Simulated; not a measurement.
Tc V, 39 electrons, occupied as [Ar] 3d10 4s2 4p5.75 4d3 5d0.25 (fractional occupations, a model configuration). All-electron calculation, Dirac Kohn-Sham, PW91, spin-unpolarised, spherical densities, point nucleus; open shells fill j = l - 1/2 first. Program: a radial shooting solver on a logarithmic mesh with Libxc functionals.

Normalised radial functions P(r) = r R(r) (large component), r in bohr:

| r | 4s1/2 | 4p1/2 | 4d5/2 |
|---|---|---|---|
| 0.00156 | 0.0557 | 0.0023 | 0.0000 |
| 0.001816 | 0.0637 | 0.0028 | 0.0000 |
| 0.002097 | 0.0721 | 0.0034 | 0.0000 |
| 0.002422 | 0.0814 | 0.0042 | 0.0000 |
| 0.002797 | 0.0917 | 0.0052 | 0.0000 |
| 0.003256 | 0.1037 | 0.0066 | 0.0000 |
| 0.003761 | 0.1162 | 0.0082 | 0.0000 |
| 0.004343 | 0.1296 | 0.0103 | 0.0001 |
| 0.005016 | 0.1439 | 0.0130 | 0.0001 |
| 0.005793 | 0.1590 | 0.0163 | 0.0001 |
| 0.006744 | 0.1754 | 0.0207 | 0.0002 |
| 0.007788 | 0.1910 | 0.0261 | 0.0003 |
| 0.008995 | 0.2061 | 0.0328 | 0.0004 |
| 0.01039 | 0.2201 | 0.0413 | 0.0007 |
| 0.01209 | 0.2324 | 0.0524 | 0.0010 |
| 0.01397 | 0.2406 | 0.0654 | 0.0015 |
| 0.01613 | 0.2439 | 0.0813 | 0.0022 |
| 0.01863 | 0.2406 | 0.1006 | 0.0033 |
| 0.02151 | 0.2290 | 0.1235 | 0.0049 |
| 0.02504 | 0.2054 | 0.1518 | 0.0074 |
| 0.02892 | 0.1707 | 0.1827 | 0.0107 |
| 0.0334 | 0.1224 | 0.2169 | 0.0155 |
| 0.03858 | 0.0602 | 0.2535 | 0.0223 |
| 0.04491 | -0.0195 | 0.2925 | 0.0322 |
| 0.05186 | -0.1053 | 0.3270 | 0.0452 |
| 0.0599 | -0.1957 | 0.3548 | 0.0627 |
| 0.06917 | -0.2823 | 0.3707 | 0.0855 |
| 0.07989 | -0.3542 | 0.3686 | 0.1148 |
| 0.093 | -0.3997 | 0.3394 | 0.1534 |
| 0.1074 | -0.3999 | 0.2804 | 0.1974 |
| 0.124 | -0.3471 | 0.1872 | 0.2478 |
| 0.1433 | -0.2362 | 0.0609 | 0.3024 |
| 0.1668 | -0.0611 | -0.1005 | 0.3600 |
| 0.1926 | 0.1419 | -0.2646 | 0.4084 |
| 0.2224 | 0.3503 | -0.4171 | 0.4427 |
| 0.2569 | 0.5240 | -0.5308 | 0.4538 |
| 0.2967 | 0.6200 | -0.5778 | 0.4324 |
| 0.3454 | 0.5984 | -0.5306 | 0.3661 |
| 0.3989 | 0.4446 | -0.3843 | 0.2581 |
| 0.4606 | 0.1724 | -0.1476 | 0.1077 |
| 0.532 | -0.1785 | 0.1518 | -0.0773 |
| 0.6193 | -0.5667 | 0.4884 | -0.2939 |
| 0.7153 | -0.8804 | 0.7741 | -0.4992 |
| 0.826 | -1.0840 | 0.9811 | -0.6821 |
| 0.954 | -1.1461 | 1.0776 | -0.8207 |
| 1.102 | -1.0696 | 1.0549 | -0.8974 |
| 1.283 | -0.8784 | 0.9217 | -0.9028 |
| 1.481 | -0.6495 | 0.7315 | -0.8402 |
| 1.711 | -0.4277 | 0.5239 | -0.7258 |
| 1.976 | -0.2489 | 0.3364 | -0.5801 |
| 2.3 | -0.1214 | 0.1853 | -0.4186 |
| 2.656 | -0.0527 | 0.0921 | -0.2799 |
| 3.068 | -0.0193 | 0.0394 | -0.1685 |
| 3.543 | -0.0058 | 0.0142 | -0.0897 |
| 4.091 | -0.0014 | 0.0042 | -0.0414 |
| 4.763 | -0.0002 | 0.0009 | -0.0153 |
| 5.501 | 0.0000 | 0.0002 | -0.0050 |
| 6.353 | 0.0000 | 0.0000 | -0.0013 |
| 7.337 | 0.0000 | 0.0000 | -0.0003 |
| 8.541 | 0.0000 | 0.0000 | 0.0000 |
| 9.864 | 0.0000 | 0.0000 | 0.0000 |
| 11.39 | 0.0000 | 0.0000 | 0.0000 |

4s1/2: eigenvalue -121.50 eV, 3 radial nodes at r = 0.0434, 0.174, 0.496 bohr, <r> = 1.04 bohr, 90 % of the charge inside 1.51 bohr. 4p1/2: eigenvalue -94.917 eV, 2 radial nodes at r = 0.152, 0.496 bohr, <r> = 1.12 bohr, 90 % of the charge inside 1.64 bohr. 4d5/2 (empty): eigenvalue -50.878 eV, 1 radial node at r = 0.502 bohr, <r> = 1.43 bohr, 90 % of the charge inside 2.17 bohr.

Run time: the calculation behind this needed 0.14 s on one thread of Arm Neoverse V2. The host was shared, so the time is rough.
